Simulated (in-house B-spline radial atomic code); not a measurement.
Whole-atom quantities along the 67-electron series, configuration [Kr] 4d10 4f14 5s2 5p5. Breit and QED terms are first order and not part of the total energy; the density at the nucleus is averaged over the nuclear charge. Computed with an all-electron radial atomic-structure program (B-spline basis): Dirac-Hartree-Fock, average of the configuration, finite nuclei.

```tsv
ion	Z	E/Z² (Eh)	Σ<r²> (bohr²)	n(0)/Z³ (bohr⁻³)	Lamb diamagnetic shielding (ppm)	repulsion over attraction	Breit energy (eV)	self-energy (eV)	vacuum polarisation (eV)	Dirac less non-relativistic energy (Eh)
Bi16+	83	-3.1183	12.601	4.6685	11468.6	0.13138	686.36	599.48	-123.22	-1470.11
Po17+	84	-3.1369	11.98	4.8666	11686.4	0.12996	716.12	629.42	-131.31	-1554.24
At18+	85	-3.1555	11.406	5.1036	11907.2	0.12855	746.88	660.66	-139.96	-1642.51
Rn19+	86	-3.174	10.875	5.275	12130.4	0.12714	778.59	693.26	-148.99	-1734.54
Fr20+	87	-3.1926	10.382	5.524	12357.2	0.12573	811.38	727.31	-158.74	-1831.26
Ra21+	88	-3.2111	9.9235	5.7766	12587.1	0.12433	845.22	762.87	-169.08	-1932.45
Ac22+	89	-3.2297	9.4956	6.0868	12820.9	0.12292	880.18	800.05	-180.19	-2038.62
Th23+	90	-3.2483	9.0956	6.3195	13057.3	0.12153	916.2	838.85	-191.77	-2149.13
Pa24+	91	-3.267	8.7209	6.6893	13298.7	0.12013	953.46	879.45	-204.41	-2265.5
U25+	92	-3.2856	8.3694	6.9211	13542.4	0.11875	991.8	921.85	-217.44	-2386.21
Np26+	93	-3.3044	8.0389	7.3574	13792	0.11736	1031.5	966.29	-231.86	-2513.7
Pu27+	94	-3.3231	7.7278	7.6208	14044	0.11599	1072.31	1012.74	-246.62	-2645.68
Am28+	95	-3.3419	7.4345	8.0107	14301.6	0.11462	1114.5	1061.36	-262.69	-2784.4
Cm29+	96	-3.3609	7.1575	8.5158	14564.9	0.11324	1158.11	1112.23	-280.14	-2930.09
Bk30+	97	-3.38	6.8957	8.9744	14832.4	0.11188	1203.05	1165.38	-298.49	-3081.85
Cf31+	98	-3.3991	6.6478	9.434	15104.8	0.11052	1249.39	1220.91	-317.98	-3240.29
Es32+	99	-3.4184	6.4128	9.9466	15383	0.10916	1297.23	1278.95	-338.87	-3406.06
Fm33+	100	-3.4377	6.1899	10.46	15666.7	0.10781	1346.57	1339.64	-361.05	-3579.07
Md34+	101	-3.4573	5.9781	11.042	15956.8	0.10647	1397.53	1403.2	-384.9	-3760.16
```

Q: With what power of Z does the column «Dirac less non-relativistic energy (Eh)» change over this range?

A: A fit of the logarithm of its size against log Z from Z = 83 to 101 has slope 4.78. An unscreened hydrogenic electron would give 4 at low Z; screening and relativity both raise the apparent power.

Time and hardware: 38 timed runs behind this needed 0.07 to 1.8 s of wall time each (median 0.4 s), on one thread (processor not recorded).
